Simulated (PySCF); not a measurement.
These compounds are isomers of formula C4H4N2O.

A. `C(=O)n1ccnc1`
B. `InChI=1S/C4H4N2O/c5-1-4-2-7-3-6-4/h1-3,5H/b5-1+`
C. SMILES O=Cc1cc[nH]n1

Spectrum 1. ¹³C{¹H} NMR (computed): δ 168.3 (CH), 154.6 (CH), 148.9 (C), 145.8 (CH).

Spectrum 2. ¹³C{¹H} NMR (computed): δ 160.9 (CH), 139.0 (CH), 138.9 (CH), 121.4 (CH).

Spectrum 3. ¹³C{¹H} NMR (computed): δ 191.4 (CH), 156.9 (C), 132.4 (CH), 112.9 (CH).

Calculated, not measured (PySCF): shieldings: GIAO PBE0/pcSseg-1, GFN2-xTB structure, J: B3LYP/pcJ-1 (spin–dipole term left out of most H,H and C,H couplings). One conformer, relativity neglected, averaged over atoms made equivalent by symmetry, fast rotation or ring inversion, in vacuum.

References, each an isolated molecule treated in the same way: TMS for ¹³C (σref 186.93). Shifts are as computed. Against solution values, carbons near 30 ppm lie about +3 ppm off and those near 130 ppm about +5 ppm (rms about the fit 2.1 ppm; single classes can miss by 10 ppm). Of 1328 compounds with measured shifts, 309 miss one by over three times the rms of a fit or turn the order of signals round; such compounds aren't used in these exercises. Signals without a measured value on file couldn't be tested in this way; 1H shifts scatter by 0.2 ppm about their fit, and single ones miss by 0.5 ppm.

Q: Match each spectrum to its structure.

A: 1–B, 2–A, 3–C.

- Spectrum 1 (B): 4 ¹³C signals; δC 168.3 is a C=N carbon; δC 154.6 is an aromatic CH between two ring heteroatoms.
- Spectrum 2 (A): 4 ¹³C signals; δC 160.9 is an amide carbonyl carbon; δC 139.0 is an aromatic CH between two ring heteroatoms.
- Spectrum 3 (C): 4 ¹³C signals; δC 191.4 is an aldehyde carbonyl carbon; δC 156.9 is a substituted aromatic carbon next to a ring nitrogen.

Wall-clock times with 11 atoms in the input: PBE0/pcSseg-1 NMR shielding (3 runs), 15 to 24 s each; B3LYP/pcJ-1 indirect spin-spin coupling (2 runs), 55 to 67 s each. They ran on one thread of Arm Neoverse N1 or Arm Neoverse V2 (where recorded). The times give a sense of scale, and aren't a controlled comparison. Some hosts were shared with other jobs, which can slow a run.
